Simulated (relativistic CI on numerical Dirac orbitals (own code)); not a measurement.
**Level scheme of Rg72+**

Computed by Dirac-Coulomb-Breit CI, separate exchange-only KLI orbitals for each configuration, QED by a radiative potential, unscaled Slater integrals (own radial code, finite nucleus).

CI space (outside the closed core [Ar] 3d10): 4s²4p⁶4d³, 4s²4p⁶4d²4f, 4s²4p⁵4d⁴, 4s4p⁶4d⁴, 4s4p⁶4d³4f, 4s²4p⁶4d4f5s, 4s²4p⁶4d²5s, 4s²4p⁶4d²5p, 4s²4p⁶4d²5d, 4s²4p⁵4d³5s, 4s²4p⁶4d4f², 4s²4p⁶4f³, 4s4p⁶4d4f³, 4s²4p⁶4f²5s, 4s²4p⁶4f²5p, 4s²4p⁶4d5s², 4s²4p⁶4f5s², 4s4p⁶4d4f5s², 4s²4p⁶5s²5p. Double excitations out of closed p, d and f shells are left out; levels of such configurations are missing from the list, as are those of other unlisted configurations, and high levels can miss mixing partners. These lack a partner that the ground configuration has and come out too high: 4s²4p⁶4d²5d, 4s²4p⁵4d³5s.

The lowest level is 4s²4p⁶4d³ ²D3/2, with 44 % of that term; Hund's rules for 4s²4p⁶4d³ give ⁴F with J = 3/2, of which the calculation keeps J, while another term leads.

```
No.  Configuration  Term     J   E (Ry)    %  Next component (%)
  1      4s²4p⁶4d³    ²D   3/2   0.0000   44               37 ⁴F
  2      4s²4p⁶4d³    ⁴F   5/2  10.7774   77               20 ²D
  3      4s²4p⁶4d³    ⁴P   3/2  11.0468   38               35 ⁴F
  4      4s²4p⁶4d³    ²H   9/2  11.3260   51               40 ²G
  5      4s²4p⁶4d³    ⁴P   1/2  11.3419   55               45 ²P
  6      4s²4p⁶4d³    ²G   7/2  11.3607   51               26 ²F
  7      4s²4p⁶4d³    ²D   5/2  12.6397   54               25 ²F
  8      4s²4p⁶4d³    ⁴F   7/2  21.9953   74               24 ²G
  9      4s²4p⁶4d³    ⁴F   9/2  22.2985   46               39 ²H
 10      4s²4p⁶4d³    ⁴P   3/2  22.4903   39               35 ²D
 11      4s²4p⁶4d³    ²P   1/2  22.6581   55               45 ⁴P
 12      4s²4p⁶4d³    ⁴P   5/2  22.6612   50               29 ²D
 13     4p⁵4d⁴(1S)   ²P°   3/2  22.7759   20              19 ⁴D°
 14      4s²4p⁶4d³    ²H  11/2  22.7975  100                    
 15      4s²4p⁶4d³    ²F   7/2  23.2082   72               26 ²G
 16      4s²4p⁶4d³    ²F   5/2  23.2453   47               40 ²D
 17      4s²4p⁶4d³    ²D   3/2  24.2843   86               10 ²P
 18     4p⁵4d⁴(3P)   ⁴D°   5/2  33.0886   30              20 ⁶D°
 19      4s²4p⁶4d³    ²G   9/2  33.5186   46               44 ⁴F
 20     4p⁵4d⁴(5D)   ⁴P°   1/2  33.5643   27              26 ²P°
 21     4p⁵4d⁴(3P)   ²D°   3/2  33.6308   26              22 ⁴F°
 22     4p⁵4d⁴(1D)   ²F°   7/2  33.6496   26              22 ⁴D°
 23     4p⁵4d⁴(3F)   ⁴F°   9/2  33.6631   26              23 ²G°
 24     4p⁵4d⁴(1G)   ²H°  11/2  33.9250   31              29 ⁴G°
 25      4s²4p⁵4d⁴   ²F°   7/2  34.1008   21              21 ²G°
 26      4s²4p⁶4d³    ²P   3/2  34.1727   47               34 ²D
 27     4p⁵4d⁴(1G)   ²F°   5/2  34.3565   25              23 ²D°
 28      4s²4p⁶4d³    ²D   5/2  34.6678   56               20 ²F
 29     4p⁵4d⁴(3F)   ⁴D°   3/2  34.6895   20              17 ²D°
 30     4p⁵4d⁴(3F)   ⁴D°   5/2  34.7786   21              18 ²D°
 31     4p⁵4d⁴(3F)   ²G°   9/2  34.9481   33              20 ²H°
 32     4p⁵4d⁴(1G)   ²F°   5/2  35.1356   25              17 ⁴G°
 33     4p⁵4d⁴(1F)   ²F°   7/2  35.1509   26              23 ⁴F°
 34     4p⁵4d⁴(1F)   ²D°   3/2  35.5696   26              19 ⁴F°
 35     4p⁵4d⁴(5D)   ⁴D°   1/2  35.6429   23              21 ²P°
 36      4d²(3F)4f   ⁴H°   7/2  36.6008   44              40 ²G°
 37      4d²(3F)4f   ⁴I°   9/2  36.6900   56              34 ²H°
 38      4d²(1D)4f   ²P°   1/2  38.3951   28    18 4s²4p⁵4d⁴ ⁴D°
 39      4d²(1S)4f   ²F°   5/2  38.4540   43              28 ⁴G°
 40      4d²(1D)4f   ²D°   3/2  40.6695   28              21 ⁴F°
 41      4d²(1D)4f   ²F°   7/2  40.9268   27              18 ⁴G°
 42      4d²(3F)4f   ⁴G°   5/2  41.0106   27              20 ²F°
 43      4d²(3F)4f   ⁴I°  11/2  41.2083   28              26 ²I°
 44      4d²(3F)4f   ⁴H°   9/2  41.2767   30              26 ²G°
 45      4d²(1D)4f   ²D°   5/2  41.2817   25              20 ²F°
 46      4d²(3F)4f   ⁴P°   3/2  41.3537   26              26 ²P°
 47      4d²(1S)4f   ²F°   7/2  42.6539   33              21 ⁴F°
 48     4p⁵4d⁴(5D)   ⁶D°   7/2  43.9915   28              22 ⁶F°
 49     4p⁵4d⁴(5D)   ⁶D°   9/2  44.0582   25              15 ⁴H°
 50     4p⁵4d⁴(5D)   ⁴P°   1/2  44.3434   34              27 ⁴D°
 51     4p⁵4d⁴(3F)   ⁴G°  11/2  44.4398   35              23 ⁴H°
 52     4p⁵4d⁴(5D)   ⁴F°   3/2  44.4541   27              23 ²P°
 53     4p⁵4d⁴(5D)   ⁶P°   5/2  44.5590   24              21 ⁴F°
 54     4p⁵4d⁴(3H)   ⁴I°  13/2  44.7133   45              43 ⁴H°
 55     4p⁵4d⁴(3G)   ⁴F°   7/2  44.7631   21              21 ²G°
 56      4s²4p⁵4d⁴   ⁴G°  11/2  44.8734   30              27 ²I°
 57     4p⁵4d⁴(1I)   ²K°  15/2  44.9382   57              43 ⁴I°
 58      4s²4p⁵4d⁴   ²G°   9/2  44.9620   31              20 ⁴H°
 59     4p⁵4d⁴(3F)   ⁴F°   7/2  45.0002   27              18 ⁴G°
 60     4p⁵4d⁴(3F)   ⁴F°   5/2  45.0526   22              19 ²D°
 61     4p⁵4d⁴(3D)   ⁴P°   3/2  45.2002   26              19 ⁴D°
 62     4p⁵4d⁴(3G)   ²H°   9/2  45.2065   40              21 ⁴G°
 63     4p⁵4d⁴(3P)   ⁴D°   5/2  45.2277   26              20 ²F°
 64     4p⁵4d⁴(3P)   ⁴D°   7/2  45.4413   28              17 ⁴G°
 65     4p⁵4d⁴(1I)   ²I°  13/2  45.5075   57              27 ⁴H°
 66     4p⁵4d⁴(1G)   ²F°   5/2  45.5333   29              20 ⁴G°
 67     4p⁵4d⁴(1G)   ²G°   9/2  45.5409   34              32 ⁴G°
 68     4p⁵4d⁴(1G)   ²H°  11/2  45.5478   51              23 ⁴H°
 69     4p⁵4d⁴(3F)   ²D°   3/2  45.7871   42              33 ⁴F°
 70     4p⁵4d⁴(3H)   ⁴G°   7/2  45.8994   27              17 ²F°
```

Energies count from the lowest computed level; ° marks odd parity. Percentages are summed over parent terms; the parents shown are those of the largest component, closed shells are left out there.

The mean weight of the leading LS term, summed over parents, in these 70 levels is 38 %, and that of the leading jj configuration (from the same eigenvectors) 94 %, so jj coupling describes them better and the LS labels are nominal.

At this charge energies of transitions that change n are usually good to better than 1 %, and those within a shell (Δn = 0) to a few per cent.

LS names give the leading component of a level, which can be under half, so a name can repeat, a term be missing and a line seem to break the LS rules.

Run time: the calculation behind this needed 1.2 s (wall time) on one thread of Intel Xeon 6975P-C (Granite Rapids). The host was shared with other jobs, which can slow a run.
